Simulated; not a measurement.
Polarisabilities and homonuclear dispersion coefficients (atomic units). Method: scalar-relativistic Kohn-Sham, exchange-only LDA, spin-polarised, spherical densities, finite nucleus; open shells are filled with parallel spins first (spin-orbit coupling, left out, can overturn this in heavy ions); Fermi nuclear charge, rms radius of each element as measured or else 0.836 A^(1/3) + 0.57 fm; computed with a radial shooting solver on a logarithmic mesh with Libxc functionals. Response by self-consistent Sternheimer equations with the Hartree and adiabatic exchange-only LDA kernel, the relativistic mass of each level held fixed and spin-orbit coupling left out. For heavy and open-shell atoms this level of theory can miss by tens of per cent. "Uncoupled" leaves out the induced potential. Quadrupole and octupole values are given only where no p, d or f shell is open.

| species | configuration | alpha1 (bohr^3) | alpha1, uncoupled | alpha2 (bohr^5) | alpha3 (bohr^7) | C6 | C8 | recommended alpha1 |
|---|---|---|---|---|---|---|---|---|
| Hf2+ | [Xe] 4f14 5d2 | 17.38 | 24.12 | - | - | 90.07 | - | - |
| Nd2+ | [Xe] 4f4 | 14.48 | 37.18 | - | - | 69.28 | - | - |
| Ho2+ | [Xe] 4f11 | 9.455 | 24.75 | - | - | 45.30 | - | - |
| Se+ | [Ar] 3d10 4s2 4p3 | 14.81 | 22.73 | - | - | 92.62 | - | - |
| Li | [He] 2s1 | 152.4 | 184.1 | 2090 | 64000 | 1260 | 110800 | 164.113 +/- 0.0005 |
| Sn2+ | [Kr] 4d10 5s2 | 14.66 | 28.32 | 55.91 | 414.6 | 82.88 | 1852 | - |
| Sg2+ | [Rn] 5f14 6d3 7s1 | 22.25 | 36.91 | - | - | 189.0 | - | - |
| Si | [Ne] 3s2 3p2 | 47.41 | 69.40 | - | - | 400.0 | - | 37.3 +/- 0.7 |

Recommended values: Schwerdtfeger and Nagle, table of static dipole polarisabilities (2023 update), measured or computed.

Run times: 8 timed runs behind this took 0.15 to 2.6 s of wall time each (median 1.5 s), on one thread (processor not recorded).
